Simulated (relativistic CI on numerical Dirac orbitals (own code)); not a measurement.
# Es4+ (5f9) in a crystal field

Calculated by Dirac-Coulomb-Breit CI, separate exchange-only KLI orbitals for each configuration, model QED, valence Slater integrals scaled by 0.7, one configuration in a parametric crystal field (own radial code).

Field parameters in Wybourne normalisation. The field is a parameter set, without covalency.

S and J are read from ⟨S²⟩ = S(S + 1) and ⟨J²⟩ = J(J + 1) of each level; they are not fictitious spins.

D3d, B20 = -2480, B40 = -3250, B43 = -4650, B60 = -1200, B63 = -2490, B66 = 1810 cm⁻¹, the lowest 16 levels:

| E (cm⁻¹) | Degeneracy | Irrep | S | J |
| --- | --- | --- | --- | --- |
| 0.0 | 2 | Γ4 | 2.11 | 7.48 |
| 76.0 | 2 | Γ5+Γ6 | 2.10 | 7.48 |
| 216 | 2 | Γ4 | 2.08 | 7.47 |
| 762 | 2 | Γ4 | 2.09 | 7.47 |
| 1000 | 2 | Γ5+Γ6 | 2.08 | 7.45 |
| 1155 | 2 | Γ4 | 2.08 | 7.45 |
| 1402 | 2 | Γ4 | 2.08 | 7.47 |
| 1907 | 2 | Γ5+Γ6 | 2.09 | 7.43 |
| 6571 | 2 | Γ4 | 1.74 | 4.77 |
| 6717 | 2 | Γ5+Γ6 | 1.72 | 4.72 |
| 6971 | 2 | Γ4 | 1.77 | 4.86 |
| 7337 | 2 | Γ4 | 1.78 | 4.84 |
| 7424 | 2 | Γ5+Γ6 | 1.81 | 5.05 |
| 7884 | 2 | Γ4 | 1.87 | 5.28 |
| 8039 | 2 | Γ4 | 1.90 | 5.35 |
| 8270 | 2 | Γ5+Γ6 | 1.87 | 5.19 |

Principal g values of the ground doublet: 0.98, 9.09, 9.09.

D3h, B20 = 3440, B40 = -1690, B60 = -630, B66 = 2130 cm⁻¹, the lowest 10 levels:

```tsv
E (cm⁻¹)	Degeneracy	S	J
0.0	2	2.11	7.49
152	2	2.10	7.49
356	2	2.10	7.49
614	2	2.10	7.48
868	2	2.10	7.48
1217	2	2.08	7.49
1384	2	2.08	7.48
1483	2	2.08	7.48
6669	2	1.72	4.67
6913	2	1.73	4.68
```

Principal g values of the ground doublet: 0.00, 0.00, 18.95.

The next free-ion level lies 6489 cm⁻¹ above the lowest; the field splits the ground level into components whose J stays near 15/2 as long as their spread is small against that gap.

Levels of this model without a field, named by their leading LS term (the scale mimics covalency, so terms lie below those of the real free ion): ⁶H°15/2 0, ⁴F°9/2 6489, ⁴G°11/2 7261, ⁶H°13/2 9972, ⁴D°3/2 11778, ⁶F°11/2 13849, ⁶H°9/2 15145, ⁶F°7/2 15341 cm⁻¹.
